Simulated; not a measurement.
Results of a calculation; reference values are marked as such.
O2+, configuration [He] 2s2 2p2 (the NIST ground configuration). Code: a radial shooting solver on a logarithmic mesh with Libxc functionals. Model: scalar-relativistic Kohn-Sham, BP86, spin-polarised, spherical densities, finite nucleus; open shells are filled with parallel spins first; Fermi nuclear charge, rms radius 2.6991 fm.

Local quantities along the radius. ELF = 1/(1 + alpha^2) is the electron localisation function; alpha = (tau - tau_W)/tau_unif compares the Pauli kinetic energy density with that of the uniform gas (summed over spins); 4 pi r^2 rho is in e/bohr; s = |grad rho|/(2 (3 pi^2)^(1/3) rho^(4/3)) is the reduced gradient. tau is taken from the large components.

r (bohr)    ELF     alpha  4 pi r^2 rho       s
0.008505  1.000  0.002351        0.2540  0.4068
0.01039   1.000  0.002444        0.3675  0.4091
0.01279   1.000  0.002572        0.5356  0.4128
0.01562   1.000  0.002733        0.7630  0.4177
0.01923   1.000  0.002958         1.091  0.4246
0.02349   1.000  0.003250         1.519  0.4333
0.02869   1.000  0.003651         2.084  0.4444
0.03533   1.000  0.004241         2.839  0.4592
0.04315   1.000  0.005070         3.735  0.4774
0.05312   1.000  0.006380         4.827  0.5018
0.06489   1.000  0.008390         5.970  0.5322
0.07925   1.000   0.01176         7.090  0.5717
0.09758   1.000   0.01815         8.046  0.6260
0.1192    0.999   0.03034         8.551  0.6960
0.1467    0.997   0.05834         8.443  0.7942
0.1792    0.985    0.1246         7.652  0.9209
0.2189    0.916    0.3032         6.310   1.081
0.2695    0.590    0.8330         4.702   1.243
0.3292    0.203     1.980         3.433   1.238
0.4053    0.108     2.877         2.813  0.8449
0.495     0.214     1.918         2.955  0.4240
0.6046    0.569    0.8695         3.505  0.3426
0.7444    0.825    0.4601         3.943  0.4646
0.9093    0.891    0.3493         3.800  0.6528
1.119     0.895    0.3428         3.001  0.9197
1.367     0.855    0.4126         1.924   1.308
1.67      0.733    0.6031        0.9661   1.961
2.056     0.443     1.120        0.3485   3.246
2.511     0.130     2.587       0.09281   5.824
3.092     0.015     8.130       0.01560   12.03
3.777     0.001     32.71      0.001782   28.13

On this mesh the ELF has minima near r = 0.41 bohr, which separate the shells, and maxima near 1.0 (0.90).

The calculation behind this took 0.12 s (wall time) on one thread (processor not recorded).
